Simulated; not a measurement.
Born–Oppenheimer molecular dynamics of F2GeH2 (5 atoms, charge 0, multiplicity 1). It starts at the highest image of a converged band. Of that band: Neighbouring images differ by up to 1.7 eV, so the band resolves the path poorly. A vibrational analysis at the climbing image gives one clearly imaginary mode, 1301i cm⁻¹: a first-order saddle point.

The calculation used RKS B3LYP/def2-SVP.

```
ensemble                      : NVE (velocity Verlet)
time step                     : 0.5 fs
steps asked                   : 200
starting velocities drawn for : 100 K
seed                          : 11309
```

First frame:

```xyz
5
Properties=species:S:1:pos:R:3
Ge 0.239 -0.090 -0.338
F 0.942 0.015 1.539
H 1.660 0.070 0.453
F -0.760 1.338 -0.467
H -0.827 -1.227 -0.299
```

**Question.** What does the run give?

**Answer.** All steps were run.

```yaml
steps_done: 200
time_covered: 100 fs
mean_temperature_over_the_second_half: 1854 K
spread_of_the_potential_energy_over_the_second_half: 22.7 meV per atom
mean_potential_energy_of_the_second_half_above_the_start: -136.2 meV per atom
```

The conserved energy stayed within 0.64 meV per atom of its start (net change 0.21 meV per atom), so the integration is sound. The kinetic energy rose, since the run started high on the potential surface and went downhill. It ends in pieces (FGeH + FH), so much of that is their flight and rotation, not heat. A run of 0.1 ps of so small a system gives no equilibrium averages. The orbitals stay closed-shell, which can raise the energy where a bond breaks towards radicals; this wasn't checked here.

**Question.** What happens to the structure?

**Answer.** Between its relaxed ends the band would form F2–H3 and break Ge1–F2, Ge1–H3. These pairs go: F2–H3 1.30 → 0.87 Å, Ge1–F2 2.01 → 4.03 Å, Ge1–H3 1.63 → 3.34 Å. In the last frame they stand as after the step (other bonds may differ from the relaxed reactants and products). It ends as FGeH + FH. Pairs count as bonded within 1.25 times the sum of covalent radii (0.12 Å more for H–H). This is one draw of velocities; another would differ in detail.

**Question.** How do temperature and energy run in time?

**Answer.** 
| time (fs) | T (K) | potential energy less start (eV) | conserved less start (meV/atom) |
| --- | --- | --- | --- |
| 0 | 100 | 0.000 | 0.00 |
| 5 | 65 | 0.014 | 0.04 |
| 10 | 365 | -0.102 | 0.08 |
| 15 | 1042 | -0.364 | 0.22 |
| 20 | 1495 | -0.540 | 0.18 |
| 25 | 2138 | -0.791 | -0.07 |
| 30 | 2163 | -0.801 | -0.19 |
| 35 | 2215 | -0.822 | -0.45 |
| 40 | 2031 | -0.751 | -0.44 |
| 45 | 1761 | -0.643 | 0.22 |
| 50 | 1935 | -0.711 | 0.20 |
| 55 | 2099 | -0.776 | -0.13 |
| 60 | 2266 | -0.842 | -0.49 |
| 65 | 2239 | -0.832 | -0.45 |
| 70 | 1907 | -0.700 | 0.20 |
| 75 | 1924 | -0.706 | 0.29 |
| 80 | 1757 | -0.643 | -0.06 |
| 85 | 1731 | -0.635 | -0.53 |
| 90 | 1619 | -0.592 | -0.54 |
| 95 | 1335 | -0.478 | 0.22 |
| 100 | 1420 | -0.511 | 0.21 |

Run time: 6.1 min on 1 thread of Arm Neoverse V2, on a shared host, peak memory 0.13 GiB.
